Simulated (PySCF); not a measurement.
Species: [(Me)2Al]2O, C4H12Al2O.
Structure used (PBE0-D3(BJ)/def2-SVP), in Å, numbered top down from 1:
```
atom  x, y, z in Å
Al1    0.5960   -1.5018    0.5343
C2     0.8291   -1.6720    2.4690
C3     0.9936   -2.9316   -0.7387
O4     0.0043   -0.0221   -0.0729
Al5   -0.5957    1.4934   -0.5745
C6    -2.5329    1.7612   -0.5735
C7     0.6999    2.8509   -1.1223
H8     1.4855   -0.8769    2.8621
H9     1.2613   -2.6408    2.7658
H10   -0.1357   -1.5635    2.9940
H11    0.0678   -3.3040   -1.2107
H12    1.6360   -2.5715   -1.5598
H13    1.4937   -3.7940   -0.2701
H14   -2.9621    1.5399    0.4186
H15   -2.8270    2.7871   -0.8458
H16   -3.0254    1.0746   -1.2834
H17    0.2347    3.8146   -1.3831
H18    1.2759    2.5108   -2.0002
H19    1.4382    3.0393   -0.3242
```

Method used: TDDFT B3LYP/def2-SVPD, vertical, gas phase, core orbitals frozen in the response in PySCF 2.14.0, density-fitted response routines.

Q: Predict the UV-vis stick spectrum at this level.

A: 

```tsv
state	E (eV)	λ (nm)	f	|μ| (D)	main configurations (H = HOMO, L = LUMO)
S1	5.81	213.2	0.0013	0.24	H→L+2 (50%), H-1→L+1 (47%)
S2	5.83	212.5	0.0009	0.20	H→L+1 (55%), H-1→L+2 (43%)
S3	5.90	210.2	0.103	2.14	H→L (96%)
S4	5.93	209.0	0.094	2.04	H-1→L (96%)
S5	6.37	194.7	0.065	1.65	H-1→L+1 (50%), H→L+2 (48%)
S6	6.41	193.4	0.0006	0.16	H-1→L+2 (55%), H→L+1 (44%)
S7	6.52	190.2	0.032	1.14	H→L+3 (95%)
S8	6.55	189.2	0.042	1.30	H-1→L+3 (96%)
S9	7.25	171.1	0.226	2.87	H-2→L (82%)
S10	7.28	170.3	0.0003	0.11	H-3→L (57%), H-4→L (34%)
S11	7.29	170.2	0.0025	0.30	H-4→L (57%), H-3→L (34%)
S12	7.40	167.6	0.0015	0.23	H-3→L+1 (35%), H-4→L+2 (30%), H-4→L+1 (17%)
S13	7.45	166.3	0.0001	0.05	H-4→L+1 (38%), H-3→L+2 (29%), H-3→L+1 (17%)
S14	7.51	165.1	0.0003	0.10	H→L+4 (55%), H-1→L+5 (28%)
S15	7.54	164.4	0.016	0.74	H-2→L+1 (90%)
```

Triplets, Tamm–Dancoff:

```json
{"state": "T1", "E (eV)": "5.56", "λ (nm)": "223.1", "main configurations (H = HOMO, L = LUMO)": "H→L+1 (45%), H-1→L+2 (35%)"}
{"state": "T2", "E (eV)": "5.56", "λ (nm)": "223.0", "main configurations (H = HOMO, L = LUMO)": "H→L (46%), H-1→L+1 (20%), H→L+2 (17%)"}
{"state": "T3", "E (eV)": "5.59", "λ (nm)": "222.0", "main configurations (H = HOMO, L = LUMO)": "H→L (37%), H→L+2 (29%), H-1→L+1 (26%)"}
{"state": "T4", "E (eV)": "5.60", "λ (nm)": "221.3", "main configurations (H = HOMO, L = LUMO)": "H-1→L (78%), H→L+3 (10%)"}
```

The lowest singlet comes at 213 nm (561 kJ/mol) in the ultraviolet; it is very weak; its leading configuration is HOMO→LUMO+2 (50%). The most intense listed level is S9 at 7.25 eV (171 nm, f = 0.226), 1.43 eV above S1. S10/S11 lie within about 0.01 eV of each other. Löwdin shares by element: HOMO carbon 40% or more, oxygen 13% (atoms not listed hold the other 47%); LUMO aluminium 59%, oxygen 5%, carbon 4% or more (atoms not listed hold the other 32%). Of the 15 states listed, 7 reach f = 0.01 and 3 stay under 0.0005. Weighted by f, the mean energy of these states is 6.61 eV. The oscillator strengths of these states sum to 0.586; summed over the whole spectrum of an exact calculation they would give the number of electrons, 70 (Thomas–Reiche–Kuhn). Orbitals of the list HOMO-3 to LUMO+2 that lie within 0.01 eV of each other are written together with a slash and their weights summed (≥ marks a lower bound); for degenerate orbitals outside that list single weights are arbitrary. Only the lowest 15 singlets were computed, as vertical energies without vibronic structure.

The TDDFT B3LYP/def2-SVPD run behind this (19 atoms in its input) took 78 s (wall time) on one thread of Arm Neoverse V1, with a peak memory of 1 GiB. The host was shared, so the time is rough.
